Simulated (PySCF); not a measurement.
## A survey of 15N NMR shifts

Computed data (PySCF 2.14.0 with density-fitted response routines): GFN2-xTB geometry, PBE0/pcSseg-1 with gauge-including orbitals. Gas phase, non-relativistic, single conformer, fast rotation and ring inversion assumed for equivalent nuclei.

Shieldings were converted by a linear fit to measured shifts: 15N (scatter 6.3 ppm rms vs CH3NO2, solution or neat liquid). Occasional misses reach two or three times the rms, and more in compound classes unlike the fitted ones.

Q: Give the 15N shifts of `Cn1cncc1Cl`, `CCn1ncpc1C#N`, `CC(C)(C)[P@@](C)(=O)CC#N`, `CN([SiH2]P)C1CC1`, `C=CCN(C)[SiH2]P`.

A: 
```tsv
compound	environment	δ (ppm)
[CH3:1][n:2]1[cH:3][n:4][cH:5][c:6]1[Cl:7]	N4: pyridine-type nitrogen of an azole	-113.8
[CH3:1][n:2]1[cH:3][n:4][cH:5][c:6]1[Cl:7]	N2: pyrrole-type ring nitrogen	-221.5
[CH3:1][CH2:2][n:3]1[n:4][cH:5][p:6][c:7]1[C:8]#[N:9]	N4: pyridine-type nitrogen of an azole	-38.0
[CH3:1][CH2:2][n:3]1[n:4][cH:5][p:6][c:7]1[C:8]#[N:9]	N9: nitrile nitrogen	-76.5
[CH3:1][CH2:2][n:3]1[n:4][cH:5][p:6][c:7]1[C:8]#[N:9]	N3: pyrrole-type ring nitrogen	-145.9
CC(C)(C)[P@@](C)(=O)CC#N	nitrile nitrogen	-112.9
CN([SiH2]P)C1CC1	nitrogen bonded to 2 C, Si	-381.5
C=CCN(C)[SiH2]P	nitrogen bonded to 2 C, Si	-370.9
```

Q: Match the shifts -94.1, -230.4, -259.4, -375.2 ppm to `CCP1(=N)CCC(=O)CC1`, `Cc1pcpcc1C#N`, `CCC(=O)N(CC)CC`, `F/C(=P/n1cccc1)C(F)(F)F`.

A: -94.1: Cc1pcpcc1C#N (nitrile nitrogen); -230.4: F/C(=P/n1cccc1)C(F)(F)F (pyrrole-type ring nitrogen); -259.4: CCC(=O)N(CC)CC (amide-type nitrogen); -375.2: CCP1(=N)CCC(=O)CC1 (nitrogen bonded to P, H).

Timing: 9 timed runs behind this (PBE0/pcSseg-1 NMR shielding; inputs of 12 to 24 atoms) needed 14 to 76 s of wall time each (median 54 s), on one thread of various AMD EPYC and Arm Neoverse processors (where recorded). Some hosts were shared, so the times are rough.
